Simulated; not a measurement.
Input file:

```yaml
crystal:
  periodic: [false, false, false]
  atoms:
    - { symbol: B, position_ang: [0.0, 0.0, 0.0] }
    - { symbol: H, position_ang: [0.0, 0.0, 1.54] }
    - { symbol: F, position_ang: [1.1431, 0.0, -0.66] }
    - { symbol: "N", position_ang: [-1.3423, 0.0, -0.775] }
    - { symbol: H, position_ang: [-2.0112, -0.8164, -0.6764] }
    - { symbol: H, position_ang: [-1.5914, 0.8164, -1.4036] }
    - { symbol: Cl, position_ang: [-0.2702, 2.0319, 0.6811] }
    - { symbol: H, position_ang: [-0.1156, 0.8691, 1.6586] }
basis:
  gaussian: { orbitals: def2-SVP }
hamiltonian:
  xc: b3lyp
  dispersion: d4
relax:
  f_tol: 0.15
  max_steps: 25
  restrain:
    - { distance: [0, 6], at: 1.86, k: 30.0 }
    - { distance: [7, 1], at: 0.66, k: 30.0 }
    - { distance: [0, 1], at: 2.39, k: 30.0 }
    - { distance: [7, 6], at: 2.57, k: 30.0 }
```

Launched with:

```bash
$ dft run input.yaml --threads 1 --pin off --max-ram 2048MiB --backend cpu --events-out ev --progress --plain --runs-dir out
```

Hardware: 1 thread of Intel(R) Xeon(R) Platinum 8375C CPU @ 2.90GHz (Ice Lake), with other jobs on the host.

Q: Roughly how long does this run take, and how much memory?

A: 30 s, with a peak of 0.17 GiB, for 11 ionic steps.
